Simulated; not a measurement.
Two structures of CH6AlFS, closed shell, reached by relaxing down either side of one saddle point (PBE0-D4/def2-TZVP). Energies are electronic, without zero-point energy. Computed with an electronic-structure code (basis: def2-TZVPP and def2-QZVPP); correlated methods freeze the cores. Extrapolation: Hartree–Fock as exp(−7.88 √X), correlation as X^−2.97. First:

```
10
angstrom
Al 0.0669 0.5091 0.3392
S 1.5496 1.6869 -0.7489
C -1.4571 -0.2898 -0.5409
F 0.2068 0.4985 1.9879
H 1.5652 -1.3783 0.0946
H 1.1576 -1.6680 0.6573
H 2.2312 1.9794 0.3726
H -2.2863 0.4217 -0.5995
H -1.2153 -0.5922 -1.5631
H -1.8186 -1.1675 0.0009
```

Second:

```xyz
10
angstrom
Al 0.0863 -0.6030 0.6191
S 1.8089 0.6919 -0.7698
C -1.5355 -0.2841 -0.4195
F 0.3109 0.3389 1.9862
H 2.7343 0.6353 0.2035
H 0.8566 -1.9941 0.6289
H 1.3717 1.8978 -0.3663
H -1.7797 0.7793 -0.5018
H -1.4576 -0.6915 -1.4324
H -2.3960 -0.7705 0.0521
```

(1) Which bonds change from the first to the second?

(2) Give the saddle point's structure and its height above each. (Judge from chemistry; the value comes from the calculation.)

T1 diagnostic: at most 0.012.

Results:

(1) CH₄AlFS ([CH3][Al]([F])[SH]) + H₂ → CH₄AlF ([CH3][AlH][F]) + H₂S (still joined by a long Al–S bond); bonds formed: Al1–H6, S2–H5; bonds broken: H5–H6; bonds weakened to dative contacts: Al1–S2.

(2) Computed: 120.2 kJ/mol above the first and 65.7 kJ/mol above the second (CCSD(T) at an estimated basis limit (MP2 extrapolated from triple and quadruple zeta, plus CCSD(T) − MP2 in triple zeta)).
```xyz
10
angstrom
Al 0.0464 -0.0368 0.5407
S 1.7339 1.1591 -0.6948
C -1.5431 -0.3885 -0.5049
F 0.0451 0.6043 2.0687
H 1.7636 -0.3198 -0.1505
H 1.2611 -1.2221 0.4401
H 2.2976 1.5772 0.4526
H -2.1255 0.5268 -0.6436
H -1.2905 -0.7785 -1.4947
H -2.1887 -1.1216 -0.0134
```

Labels in which every atom is bracketed show which atoms are joined, not bond orders.

For scale, one of the runs: CCSD(T)/def2-TZVPP, 230 basis functions, launched by `dft run in.yaml --threads 4 --pin off --events-out ev --progress --plain --max-ram 9574MiB`. Hardware: 4 CPU threads of an Arm Neoverse V2, shared host. Wall time 70 s; peak host memory 3.8 GiB.
